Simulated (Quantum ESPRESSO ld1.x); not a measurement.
Fr2+, configuration [Hg] 6p5.

Method: Dirac Kohn-Sham, B86b exchange with PBE correlation, spin-unpolarised, spherical densities, point nucleus; open shells fill j = l - 1/2 first; computed with ld1.x of Quantum ESPRESSO 7.5.

Energy parts (eV):
| part | energy |
|---|---|
| total | -662038 |
| kinetic | 790013 |
| electron-nucleus | -1689811 |
| Hartree | 249575 |
| exchange-correlation | -11814 |

Orbitals (lengths in bohr, moments of r in powers of bohr; <r^-3> diverges for s and p1/2; r(max) is where P^2 peaks; r(90%) holds 90 % of the orbital's charge):
orbital  occ.  eigenvalue (eV)  <r^-3>       <r^4>  r(90%)  r(max)  small-component weight
1s1/2       2      -101235.219       -   2.618e-07  0.0272  0.0090                1.12e-01
2s1/2       2       -18513.150       -  0.00003654  0.0968   0.053                2.61e-02
2p1/2       2       -17814.683       -  0.00002125  0.0843   0.039                2.62e-02
2p3/2       4       -14903.998   28880  0.00003694  0.0969   0.047                2.26e-02
3s1/2       2        -4577.614       -    0.001307   0.236   0.149                8.88e-03
3p1/2       2        -4261.734       -    0.001122   0.227   0.138                8.83e-03
3p3/2       4        -3601.229    6991    0.001681   0.251   0.155                7.78e-03
3d3/2       4        -3092.679    1236    0.001082   0.226   0.120                7.67e-03
3d5/2       6        -2955.124   980.7    0.001217   0.233   0.124                7.40e-03
4s1/2       2        -1119.392       -     0.02751   0.501   0.331                3.14e-03
4p1/2       2         -979.794       -     0.02851   0.507   0.328                3.04e-03
4p3/2       4         -812.724    1782     0.04154   0.557   0.361                2.64e-03
4d3/2       4         -588.011   291.0     0.04554   0.572   0.350                2.43e-03
4d5/2       6         -556.944   225.1     0.05073   0.587   0.361                2.33e-03
4f5/2       6         -263.242   52.91     0.06262   0.618   0.313                1.98e-03
4f7/2       8         -255.623   49.84     0.06616   0.626   0.315                1.94e-03
5s1/2       2         -236.684       -      0.5617    1.06   0.708                9.33e-04
5p1/2       2         -185.506       -      0.7087    1.13   0.731                8.42e-04
5p3/2       4         -149.724   378.7       1.057    1.25   0.804                7.10e-04
5d3/2       4          -76.051   47.53       2.160    1.49   0.892                5.24e-04
5d5/2       6          -71.076   36.16       2.459    1.54   0.921                4.96e-04
6s1/2       2          -43.475       -       16.58    2.48    1.57                1.98e-04
6p1/2       2          -30.340       -       29.27    2.87    1.76                1.51e-04
6p3/2       3          -25.315   51.83       45.98    3.21    1.97                1.20e-04

The highest occupied level is 6p3/2 at -25.315 eV. Summed over all electrons, <r^2> = 56.73 bohr^2, which gives a Langevin (diamagnetic) susceptibility term of -44.9 x 10^-6 cm^3/mol. The density falls to 0.001 e/bohr^3 at r = 3.97 bohr. For comparison, the ionisation energy in NIST's Atomic Spectra Database is 34 eV (semi-empirical). In exact Kohn-Sham theory the highest level is minus the ionisation energy, but local and semilocal functionals leave it too shallow, through self-interaction and a potential that decays too fast; potentials with the right tail come closer.

Beside tabulated values, note that spin-unpolarised runs miss the spin-polarisation part of the exchange energy of open shells.

The run behind this took 0.91 s of wall time on one thread (processor not recorded).
